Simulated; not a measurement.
Results of a calculation; reference values are marked as such.
Question: Coulomb parameter of the 5d shell of the iridium ion Ir2+ in the model configuration [Xe] 4f14 5d6 6s1, as a second difference U = [E(n + 0.5) + E(n - 0.5) - 2 E(n)] / (0.5)^2 with all orbitals relaxed. "Bare": the charge of the atom changes with n. "Screened": the 6s shell takes up the change at fixed total charge, which measures U(5d,5d) + U(6s,6s) - 2 U(5d,6s). Code: a radial shooting solver on a logarithmic mesh with Libxc functionals. Model: Dirac Kohn-Sham, PBE, spin-unpolarised, spherical densities, point nucleus; open shells are shared between the two j in proportion to 2j + 1. Estimate both.

Answer: U(bare) = 12.163 eV, U(screened by 6s) = 1.180 eV.

Run times: 5 timed runs behind this took 0.18 s of wall time each, on one thread (processor not recorded).
